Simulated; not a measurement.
Results of a calculation; reference values are marked as such.
Pu VIII, 87 electrons, occupied as [Hg] 5f3 6p4.

Code: a radial shooting solver on a logarithmic mesh with Libxc functionals. Model: Dirac Kohn-Sham, PBE, spin-unpolarised, spherical densities, finite nucleus; open shells fill j = l - 1/2 first; Fermi nuclear charge, rms radius 5.8948 fm.

Energy parts (eV):
part                       energy
total                  -807059.74
kinetic                 998570.21
electron-nucleus      -2084302.50
Hartree                 292135.17
exchange-correlation    -13462.62

Orbitals (lengths in bohr, moments of r in powers of bohr):
1s1/2: occ. 2; eigenvalue (eV) -121962.5; <1/r> 127.3
2s1/2: occ. 2; eigenvalue (eV) -23041.76; <1/r> 32.34
2p1/2: occ. 2; eigenvalue (eV) -22264.94; <1/r> 32.34
2p3/2: occ. 4; eigenvalue (eV) -18004.24; <1/r> 23.36
3s1/2: occ. 2; eigenvalue (eV) -5926.278; <1/r> 11.75
3p1/2: occ. 2; eigenvalue (eV) -5566.527; <1/r> 11.66
3p3/2: occ. 4; eigenvalue (eV) -4579.290; <1/r> 9.287
3d3/2: occ. 4; eigenvalue (eV) -4003.794; <1/r> 9.191
3d5/2: occ. 6; eigenvalue (eV) -3805.847; <1/r> 8.722
4s1/2: occ. 2; eigenvalue (eV) -1597.199; <1/r> 5.040
4p1/2: occ. 2; eigenvalue (eV) -1432.798; <1/r> 4.933
4p3/2: occ. 4; eigenvalue (eV) -1172.512; <1/r> 4.117
4d3/2: occ. 4; eigenvalue (eV) -909.3583; <1/r> 3.939
4d5/2: occ. 6; eigenvalue (eV) -861.7853; <1/r> 3.775
4f5/2: occ. 6; eigenvalue (eV) -515.6806; <1/r> 3.517
4f7/2: occ. 8; eigenvalue (eV) -503.0429; <1/r> 3.455
5s1/2: occ. 2; eigenvalue (eV) -428.1347; <1/r> 2.255
5p1/2: occ. 2; eigenvalue (eV) -362.9151; <1/r> 2.146
5p3/2: occ. 4; eigenvalue (eV) -299.2561; <1/r> 1.844
5d3/2: occ. 4; eigenvalue (eV) -202.7745; <1/r> 1.631
5d5/2: occ. 6; eigenvalue (eV) -193.1227; <1/r> 1.570
5f5/2: occ. 3; eigenvalue (eV) -88.8294; <1/r> 1.148
5f7/2: occ. 0; eigenvalue (eV) -87.3963; <1/r> 1.128
6s1/2: occ. 2; eigenvalue (eV) -132.7257; <1/r> 1.008
6p1/2: occ. 2; eigenvalue (eV) -111.5862; <1/r> 0.9234
6p3/2: occ. 2; eigenvalue (eV) -98.1109; <1/r> 0.8131
6d3/2: occ. 0; eigenvalue (eV) -69.9772; <1/r> 0.6691
6d5/2: occ. 0; eigenvalue (eV) -68.2102; <1/r> 0.6510
7s1/2: occ. 0; eigenvalue (eV) -60.8548; <1/r> 0.5186

The highest occupied level is 5f5/2 at -88.829 eV. The density falls to 0.001 e/bohr^3 at r = 2.99 bohr. Summed over all electrons, <r^2> = 35.61 bohr^2, which gives a Langevin (diamagnetic) susceptibility term of -28.2 x 10^-6 cm^3/mol. For comparison, the ionisation energy in NIST's Atomic Spectra Database is 109 eV (theoretical). In exact Kohn-Sham theory the highest level is minus the ionisation energy, but local and semilocal functionals leave it too shallow, through self-interaction and a potential that decays too fast; potentials with the right tail come closer.

Beside tabulated values, note that spin-unpolarised runs miss the spin-polarisation part of the exchange energy of open shells.

Run time: the run behind this needed 0.2 s of wall time on one thread (processor not recorded).
